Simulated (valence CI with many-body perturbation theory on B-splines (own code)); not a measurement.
## Mt27+: electric-dipole lines

Method: configuration interaction combined with many-body perturbation theory (CI+MBPT): four valence electrons over a frozen Dirac-Fock core [Xe] 4f14 5d10, radial functions for each j: 7 s, 7 p, 7 d, 7 f, 4 g, 2 h, with the one-electron correlation potential Σ1 (screened to all orders), the two-electron term Σ2, the three-electron term Σ3, Breit, model QED; selected single and double excitations, second order for the rest, scaled by the run's own slope (own B-spline code, finite nucleus).

No measured spectrum was set against this ion. As an estimate, large intervals hold to a few tenths of a per cent, small ones and those within an open d or f shell to about a per cent. The start configuration was taken from a lighter ion of the sequence.

Lines 201 to 250 of 554 in falling wavelength, among levels below 33.364 eV, chosen from the strongest by gf and those to the six lowest levels. Wavelengths and rates use the calculated energies. Electric multipoles are in the length gauge, E1 and E2 with the static RPA response of the core. Weak lines are less certain than strong ones. Lines between different terms over intervals too small for the method are left out, as are lines whose strength nearly cancels. Where a level lies close to another of its J and parity, the split of strength between their lines is uncertain. The highest levels of a list are the least certain.

Levels are named by their leading jj configuration (3d3/2^4 stands for four electrons in 3d with j = 3/2), which in mixed levels can hold well under half, so a name can repeat and another be missing. Letters in brackets count levels of one name in rising energy.

| λ vac (Å) | Upper | Lower | A (s⁻¹) | log gf | Branch % |
| --- | --- | --- | --- | --- | --- |
| 1529 | (5f5/2^2 5f7/2^2) J=2 [e] | (5f5/2^2 5f7/2 6s) J=2 [c] | 1.91e+04 | -4.48 | 7.9 |
| 1524 | (5f5/2 5f7/2^3) J=4 [f] | (5f5/2 5f7/2^2 6s) J=3 [e] | 1.24e+04 | -4.41 | 1.0 |
| 1521 | (5f5/2 5f7/2^2 6s) J=5 [d] | (5f5/2 5f7/2 6s^2) J=5 | 8.97e+03 | -4.47 | 12.0 |
| 1518 | (5f7/2^3 6s) J=4 [b] | (5f5/2 5f7/2^3) J=4 [a] | 3.52e+04 | -3.96 | 7.9 |
| 1504 | (5f5/2^2 5f7/2^2) J=6 [f] | (5f5/2 5f7/2^2 6s) J=7 [c] | 6.70e+04 | -3.53 | 20.2 |
| 1499 | (5f5/2 5f7/2^2 6s) J=1 [c] | (5f5/2^2 6s^2) J=0 | 3.40e+04 | -4.46 | 10.1 |
| 1496 | (5f5/2 5f7/2^2 6s) J=4 [g] | (5f5/2^2 5f7/2^2) J=4 [a] | 1.55e+04 | -4.33 | 6.3 |
| 1492 | (5f7/2^4) J=5 | (5f5/2 5f7/2^2 6s) J=4 [f] | 1.02e+04 | -4.43 | 1.3 |
| 1491 | (5f5/2^2 5f7/2^2) J=3 [d] | (5f5/2^2 5f7/2 6s) J=2 [c] | 1.53e+04 | -4.45 | 15.6 |
| 1481 | (5f5/2 5f7/2 6s^2) J=3 | (5f5/2^3 6s) J=2 [a] | 4.91e+03 | -4.95 | 37.9 |
| 1480 | (5f5/2 5f7/2^2 6s) J=7 [b] | (5f5/2^3 5f7/2) J=7 | 5.26e+03 | -4.59 | 20.3 |
| 1475 | (5f7/2^3 6s) J=4 [a] | (5f5/2^2 5f7/2^2) J=4 [b] | 1.36e+04 | -4.40 | 6.2 |
| 1461 | (5f5/2 5f7/2^2 6s) J=3 [e] | (5f5/2^3 5f7/2) J=3 [c] | 1.57e+04 | -4.45 | 1.5 |
| 1459 | (5f5/2^2 5f7/2^2) J=4 [g] | (5f5/2^2 5f7/2 6s) J=3 [e] | 2.23e+04 | -4.19 | 3.3 |
| 1457 | (5f5/2 5f7/2^3) J=6 [d] | (5f7/2^3 6s) J=6 | 3.22e+04 | -3.88 | 5.4 |
| 1456 | (5f5/2 5f7/2^3) J=5 [b] | (5f5/2 5f7/2^2 6s) J=4 [c] | 8.48e+03 | -4.53 | 2.8 |
| 1437 | (5f5/2 5f7/2^3) J=1 [b] | (5f5/2 5f7/2^2 6s) J=2 [d] | 3.08e+04 | -4.54 | 1.8 |
| 1435 | (5f5/2^2 5f7/2 6s) J=1 [b] | (5f5/2^4) J=2 | 2.03e+04 | -4.73 | 84.4 |
| 1428 | (5f5/2 5f7/2^3) J=2 [b] | (5f5/2 5f7/2^2 6s) J=3 [a] | 1.79e+04 | -4.56 | 4.2 |
| 1428 | (5f5/2^2 6s^2) J=0 | (5f5/2^3 6s) J=1 | 2.75e+04 | -5.08 | 99.2 |
| 1425 | (5f5/2 5f7/2^3) J=3 [c] | (5f5/2 5f7/2^2 6s) J=3 [b] | 4.51e+04 | -4.02 | 13.7 |
| 1418 | (5f5/2 5f7/2 6s^2) J=6 | (5f5/2^2 5f7/2 6s) J=5 [a] | 8.29e+03 | -4.49 | 43.0 |
| 1415 | (5f5/2 5f7/2^3) J=6 [b] | (5f5/2 5f7/2^2 6s) J=6 [b] | 9.08e+03 | -4.45 | 4.0 |
| 1413 | (5f7/2^3 6s) J=3 [c] | (5f5/2 5f7/2^3) J=3 [a] | 2.23e+04 | -4.33 | 2.4 |
| 1413 | (5f5/2 5f7/2^3) J=4 [b] | (5f5/2 5f7/2^2 6s) J=5 [a] | 1.81e+04 | -4.31 | 3.0 |
| 1413 | (5f5/2^2 5f7/2^2) J=8 [c] | (5f5/2^2 5f7/2 6s) J=7 [b] | 2.51e+04 | -3.89 | 69.2 |
| 1412 | (5f5/2 5f7/2^2 6s) J=3 [a] | (5f5/2^3 5f7/2) J=4 [a] | 2.09e+04 | -4.36 | 34.4 |
| 1409 | (5f5/2 5f7/2^2 6s) J=2 [b] | (5f5/2^3 5f7/2) J=2 [b] | 2.61e+04 | -4.41 | 17.6 |
| 1402 | (5f5/2 5f7/2^2 6s) J=5 [b] | (5f5/2^3 5f7/2) J=6 [a] | 3.26e+04 | -3.98 | 67.8 |
| 1389 | (5f5/2^2 5f7/2^2) J=7 [c] | (5f5/2^2 5f7/2 6s) J=6 [c] | 6.15e+03 | -4.57 | 6.2 |
| 1389 | (5f5/2 5f7/2^3) J=5 [c] | (5f5/2 5f7/2^2 6s) J=4 [c] | 8.89e+03 | -4.55 | 2.4 |
| 1383 | (5f7/2^3 6s) J=5 [b] | (5f5/2^2 5f7/2^2) J=6 [b] | 2.73e+04 | -4.06 | 10.3 |
| 1382 | (5f7/2^3 6s) J=7 | (5f5/2^2 5f7/2^2) J=8 [a] | 1.07e+04 | -4.34 | 16.6 |
| 1379 | (5f7/2^3 6s) J=6 | (5f5/2 5f7/2 6s^2) J=6 | 1.54e+04 | -4.24 | 23.6 |
| 1376 | (5f7/2^4) J=8 | (5f5/2 5f7/2^2 6s) J=9 | 2.65e+04 | -3.89 | 40.2 |
| 1376 | (5f5/2 5f7/2^2 6s) J=5 [d] | (5f5/2^3 5f7/2) J=5 [b] | 1.20e+04 | -4.43 | 16.0 |
| 1372 | (5f5/2 5f7/2^2 6s) J=4 [e] | (5f5/2 5f7/2 6s^2) J=3 | 4.51e+04 | -3.94 | 39.1 |
| 1369 | (5f5/2^2 5f7/2^2) J=6 [c] | (5f5/2^2 5f7/2 6s) J=5 [b] | 7.72e+03 | -4.55 | 43.5 |
| 1363 | (5f5/2^2 5f7/2^2) J=4 [c] | (5f5/2^2 5f7/2 6s) J=5 [b] | 1.39e+04 | -4.46 | 27.9 |
| 1356 | (5f5/2 5f7/2^2 6s) J=4 [g] | (5f5/2^3 5f7/2) J=4 [c] | 1.76e+04 | -4.36 | 7.2 |
| 1355 | (5f7/2^4) J=5 | (5f5/2 5f7/2^2 6s) J=5 [e] | 1.62e+04 | -4.31 | 2.1 |
| 1349 | (5f5/2^2 5f7/2 6s) J=4 [b] | (5f5/2^4) J=4 | 3.57e+04 | -4.06 | 92.2 |
| 1348 | (5f7/2^2 6s^2) J=4 | (5f5/2^2 5f7/2 6s) J=4 [b] | 1.27e+04 | -4.51 | 11.1 |
| 1346 | (5f7/2^3 6s) J=2 [a] | (5f5/2^2 5f7/2^2) J=1 [a] | 1.94e+04 | -4.58 | 19.5 |
| 1341 | (5f5/2^2 5f7/2 6s) J=4 [d] | (5f5/2^2 6s^2) J=4 | 1.29e+04 | -4.51 | 33.5 |
| 1338 | (5f5/2^2 5f7/2 6s) J=3 [d] | (5f5/2^4) J=2 | 6.57e+03 | -4.91 | 27.5 |
| 1337 | (5f5/2 5f7/2^2 6s) J=4 [c] | (5f5/2^3 5f7/2) J=4 [a] | 4.91e+04 | -3.93 | 48.5 |
| 1335 | (5f5/2^3 5f7/2) J=5 [b] | (5f5/2^3 6s) J=5 | 4.46e+03 | -4.88 | 41.9 |
| 1332 | (5f5/2 5f7/2^2 6s) J=5 [a] | (5f5/2^3 5f7/2) J=5 [a] | 1.01e+04 | -4.53 | 40.3 |
| 1331 | (5f7/2^4) J=8 | (5f5/2 5f7/2^2 6s) J=7 [c] | 1.20e+04 | -4.27 | 18.1 |

The run behind this took 4.1 min of wall time on one thread of Intel Xeon at 2.3 GHz. The host was shared with other jobs.
